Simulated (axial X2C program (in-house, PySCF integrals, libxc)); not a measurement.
**Th: configurations by level of theory**

Computed with an in-house all-electron X2C program for linear molecules (integrals from PySCF), basis dyall-v3z (cores contracted in-house), spin-free (one-electron X2C) and two-component (2c, atomic mean-field Coulomb and Gaunt terms). Energies in eV from the lowest row of each column (rows without correlated energies are left out; n/a marks j-coupled starts, which PBE0 does not hold); electrons by l are Mulliken totals of the Hartree–Fock solution, and PBE0 can relax to another configuration under the same block occupation. Coupled cluster uses truncated natural virtuals with an MP2 remainder. Frozen shells in the correlated columns: 5 s, 4 p, 3 d, 1 f.

The low spin-free determinants:

| electrons by l | M_S, M_L | HF | MP2 | PBE0 |
| --- | --- | --- | --- | --- |
| s14 p30 d32 f14 | 1, 2 | 0.01 | 0.00 | 0.09 |
| s13.9 p30 d32.1 f14 | 1, 3 | 0.02 | 0.00 | 0.16 |
| s13.9 p30 d32.1 f14 | 1, 0 | 0.02 | 0.11 | 0.00 |
| s13.9 p30 d32.1 f14 | 1, 1 | 0.40 | 0.17 | 0.28 |
| s13.9 p30 d32.1 f14 | 1, 1 | 0.33 | 0.22 | 0.24 |
| s13.5 p30 d32.5 f14 | 1, 0 | 0.00 | 0.26 | 0.02 |
| s13.7 p30 d32.3 f14 | 0, 1 | 0.33 | 0.34 | 0.32 |
| s13.7 p30 d32.3 f14 | 0, 3 | 0.33 | 0.37 | 0.32 |

And the two-component ones:

```csv
electrons by l,2M_J,HF,MP2,PBE0
s13.9 p30 d32.1 f14,4,0.03,0.00,0.00
s13.6 p30 d32.4 f14,2,0.00,0.26,0.26
s14 p30 d32 f14,0,0.84,0.30,0.48
s14 p30 d32 f14,0,0.88,0.32,0.51
s13.5 p30 d32.5 f14,2,0.14,0.51,0.17
s13.9 p30 d32.1 f14,6,0.34,0.51,0.42
s13.9 p30 d32.1 f14,4,0.55,0.55,0.46
s13.7 p30 d32.3 f14,6,0.53,0.69,0.43
```

Tabulated ground level (NIST Atomic Spectra Database): J = 2; in such heavy atoms levels mix terms and configurations.

Spin-free rows of one term, and 2c rows of one J level, should be degenerate; broken spherical symmetry, the missing current term of PBE0 and determinants that mix terms or J levels spread them. The search is wide but not exhaustive and can miss a configuration; gaps between s and d configurations can be off by some tenths of an eV with this basis and core.

The run took 8.2 min on 1 thread of Arm Neoverse N1, with other jobs on the host.
